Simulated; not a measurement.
Reactions of C3H8ClNSi (`C=CCN[SiH2]Cl`).

Gas-phase electronic energies from the program, PBE0-D4/def2-TZVP geometries. CCSD(T)/CBS adds triple-zeta CCSD(T) − MP2 to the extrapolated MP2 energy (def2 sets, frozen cores). This one scheme is used for every species. DFT in def2-TZVPP. One conformer a species, not always the lowest.

```
                                                                   reaction  ωB97M-V (kJ/mol)  MP2/CBS(def2) (kJ/mol)
      `C=CCN[SiH2]Cl` + `C=CN[SiH2]Cl` → `C=CN([SiH2]Cl)[SiH2]Cl` + `C=CCN`                20                      15
                      `C=CCN[SiH2]Cl` + `N=C=O` → `O=C=N[SiH2]Cl` + `C=CCN`               -17                     -20
                                        `C=CCN[SiH2]Cl` → `C=CN(C)[SiH2]Cl`                 1                      -2
`C=CCN[SiH2]Cl` + `F[SiH](F)S[SiH3]` → `F[SiH](F)S[SiH2]Cl` + `C=CCN[SiH3]`                22                      20
            `C=CCN[SiH2]Cl` + `O[SiH](F)S` → `O[SiH](F)S[SiH2]Cl` + `C=CCN`                10                       5
                                 `C=CCN[SiH2]Cl` + H₂ → `C=CCN[SiH3]` + HCl                99                     108
                `C=CCN[SiH2]Cl` + `C#CC(C)F` → `C=CCN[SiH3]` + `C#CC(F)CCl`               190                     193
   `C=CCN[SiH2]Cl` + `O[SiH2][SiH2]O` → `C=C[SiH](O)[SiH2]O` + `CN[SiH2]Cl`               -25                     -27
```

Problem. Give the CCSD(T)/CBS values in the same order. (An estimate is asked.)

Solution. The calculation gave: 15, -20, 2, 21, 7, 98, 188, -27 kJ/mol.

Largest T1 diagnostic: 0.018, for `N=C=O`.

Wall times of runs on species here (2 to 14 atoms): PBE0-D4/def2-TZVPP single point (19 runs), 0.05 to 17 s each on 2 to 4 threads, plus one NVIDIA H100 GPU for 4 of the runs; PBE0-D4/def2-TZVP vibrational analysis (14 runs), 0.15 s to 4.2 min each on 2 to 4 threads, plus one NVIDIA H100 GPU for 2 of the runs. They ran on various AMD EPYC and Arm Neoverse processors (where recorded). Some hosts and some GPUs were shared, and the program was a development build.
